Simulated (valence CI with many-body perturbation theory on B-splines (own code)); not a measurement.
**Sg¹⁰⁰⁺: calculated level list**

Computed by relativistic CI+MBPT: four valence electrons over a frozen Dirac-Fock core [He], a basis of 11 s, 11 p, 10 d, 8 f, 5 g, 2 h functions for each j, with the one-electron correlation potential Σ1 (screened to all orders), the two-electron term Σ2, the three-electron term Σ3, Breit, model QED; selected single and double excitations, second order for the rest, scaled by the run's own slope (own B-spline code, finite nucleus).

The last digits are not significant, and no measured levels were compared; by estimate large intervals hold to a few tenths of a per cent, small ones and those within an open d or f shell to about a per cent. Among the levels kept, up to 1400 cm⁻¹ of a level comes from second order outside the variational space, and about a tenth of that is noise between levels of different J, which matters for small intervals.

Levels 91 to 135 of 156, with energies above the lowest level, (2s^2 2p1/2^2) J=0. "Leading %" is the weight of the configuration and term that name the level; weights of strongly mixed levels are sums over their largest components and can fall short. In the jj column 3d3/2^4 stands for four electrons in 3d with j = 3/2.

```csv
No.,Configuration,Term,J,E (× 10³ cm⁻¹),Leading %,g,Leading jj,Second component
91,2s2p²4f,³F°,4,295860,41,1.223,2s 2p1/2^2 4f7/2 (100 %),16 % 2s2p²4f ⁵D°
92,2s2p²4f,³F°,3,295880,27,1.028,2s 2p1/2^2 4f7/2 (100 %),21 % 2s2p²4f ³G°
93,2s²2p3p,³D,3,298220,99,1.278,2s^2 2p3/2 3p3/2 (99 %),
94,2s²2p3p,¹P,1,298240,55,1.281,2s^2 2p3/2 3p3/2 (99 %),37 % 2s²2p3p ³S
95,2s²2p3p,³P,2,298640,66,1.276,2s^2 2p3/2 3p3/2 (99 %),33 % 2s²2p3p ¹D
96,2s²2p3p,¹S,0,299030,66,,2s^2 2p3/2 3p3/2 (99 %),33 % 2s²2p3p ³P
97,2s²2p3d,³D°,2,299350,52,1.005,2s^2 2p3/2 3d3/2 (99 %),21 % 2s²2p3d ¹D°
98,2s²2p3d,³F°,3,299430,53,1.016,2s^2 2p3/2 3d3/2 (99 %),38 % 2s²2p3d ¹F°
99,2s²2p3d,³P°,1,299510,54,1.018,2s^2 2p3/2 3d3/2 (99 %),39 % 2s²2p3d ³D°
100,2s²2p3d,³P°,0,299630,99,,2s^2 2p3/2 3d3/2 (99 %),
101,2s2p²3p,⁵D°,3,301110,49,1.451,2s 2p1/2 2p3/2 3p3/2 (100 %),32 % 2s2p²3p ⁵P°
102,2s2p²3p,³P°,1,301260,28,1.548,2s 2p1/2 2p3/2 3p3/2 (100 %),26 % 2s2p²3p ⁵P°
103,2s2p²3p,³F°,4,301390,66,1.264,2s 2p1/2 2p3/2 3p3/2 (100 %),34 % 2s2p²3p ⁵D°
104,2s2p²3p,³D°,2,301440,45,1.312,2s 2p1/2 2p3/2 3p3/2 (100 %),16 % 2s2p²3p ⁵P°
105,2s2p²3p,³P°,2,301650,47,1.389,2s 2p1/2 2p3/2 3p3/2 (100 %),19 % 2s2p²3p ⁵S°
106,2s2p²3p,³P°,0,301670,77,,2s 2p1/2 2p3/2 3p3/2 (100 %),14 % 2s2p²3p ⁵D°
107,2s2p²3p,³D°,3,301780,57,1.227,2s 2p1/2 2p3/2 3p3/2 (100 %),24 % 2s2p²3p ¹F°
108,2s2p²3p,¹P°,1,301850,43,1.013,2s 2p1/2 2p3/2 3p3/2 (100 %),14 % 2s2p²3p ³D°
109,2s2p²3d,⁵F,2,302170,42,1.118,2s 2p1/2 2p3/2 3d3/2 (100 %),18 % 2s2p²3d ³P
110,2s2p²3d,⁵F,3,302240,43,1.099,2s 2p1/2 2p3/2 3d3/2 (100 %),21 % 2s2p²3d ³F
111,2s2p²3d,⁵D,1,302250,44,1.124,2s 2p1/2 2p3/2 3d3/2 (100 %),22 % 2s2p²3d ⁵F
112,2s2p²3d,⁵D,0,302320,81,,2s 2p1/2 2p3/2 3d3/2 (100 %),17 % 2s2p²3d ³P
113,2s2p²3d,³G,4,302490,34,1.069,2s 2p1/2 2p3/2 3d3/2 (100 %),24 % 2s2p²3d ¹G
114,2s2p²3d,³D,3,302570,35,1.181,2s 2p1/2 2p3/2 3d3/2 (100 %),27 % 2s2p²3d ³F
115,2s2p²3p,³D°,3,302620,47,1.129,2s 2p1/2 2p3/2 3p3/2 (100 %),32 % 2s2p²3p ³F°
116,2s2p²3p,³D°,2,302650,37,1.327,2s 2p1/2 2p3/2 3p3/2 (100 %),29 % 2s2p²3p ³P°
117,2s2p²3d,³D,2,302670,36,1.240,2s 2p1/2 2p3/2 3d3/2 (100 %),16 % 2s2p²3d ⁵P
118,2s2p²3d,³P,1,302810,35,1.616,2s 2p1/2 2p3/2 3d3/2 (100 %),27 % 2s2p²3d ⁵P
119,2s2p²3p,³P°,0,302860,79,,2s 2p1/2 2p3/2 3p3/2 (100 %),20 % 2s2p²3p ¹S°
120,2s2p²3p,¹D°,2,302870,44,1.060,2s 2p1/2 2p3/2 3p3/2 (99 %),20 % 2s2p²3p ³D°
121,2s2p²3p,³S°,1,302930,34,1.367,2s 2p1/2 2p3/2 3p3/2 (100 %),26 % 2s2p²3p ³D°
122,2s2p²3p,³P°,1,302980,48,1.129,2s 2p1/2 2p3/2 3p3/2 (99 %),28 % 2s2p²3p ¹P°
123,2s²2p3d,³F°,4,303480,99,1.201,2s^2 2p3/2 3d5/2 (99 %),
124,2s2p²3d,³F,2,303570,67,0.799,2s 2p1/2 2p3/2 3d3/2 (100 %),9 % 2s2p²3d ¹D
125,2s2p²3d,³G,3,303580,49,0.850,2s 2p1/2 2p3/2 3d3/2 (100 %),25 % 2s2p²3d ¹F
126,2s²2p3d,¹D°,2,303650,44,1.182,2s^2 2p3/2 3d5/2 (98 %),42 % 2s²2p3d ³P°
127,2s2p²3d,³D,1,303690,34,0.685,2s 2p1/2 2p3/2 3d3/2 (100 %),24 % 2s2p²3d ¹P
128,2s²2p3d,³D°,3,303810,68,1.189,2s^2 2p3/2 3d5/2 (98 %),28 % 2s²2p3d ¹F°
129,2s2p²3d,³F,2,303820,31,0.958,2s 2p1/2 2p3/2 3d3/2 (100 %),21 % 2s2p²3d ¹D
130,2s2p²3d,³D,1,303830,52,0.839,2s 2p1/2 2p3/2 3d3/2 (100 %),20 % 2s2p²3d ¹P
131,2s2p²3d,³P,0,303930,76,,2s 2p1/2 2p3/2 3d3/2 (100 %),23 % 2s2p²3d ¹S
132,2s²2p3d,¹P°,1,304020,59,1.099,2s^2 2p3/2 3d5/2 (98 %),28 % 2s²2p3d ³P°
133,2s2p²3d,⁵D,4,306270,44,1.339,2s 2p1/2 2p3/2 3d5/2 (100 %),37 % 2s2p²3d ⁵F
134,2s2p²3d,³G,5,306570,66,1.206,2s 2p1/2 2p3/2 3d5/2 (100 %),34 % 2s2p²3d ⁵F
135,2s2p²3d,³P,2,306580,29,1.301,2s 2p1/2 2p3/2 3d5/2 (99 %),21 % 2s2p²3d ³F
```

Timing: the calculation behind this needed 2.3 min (wall time) on one thread of Intel Xeon Platinum 8259CL (Skylake/Cascade Lake). The host was shared, so the time is rough.
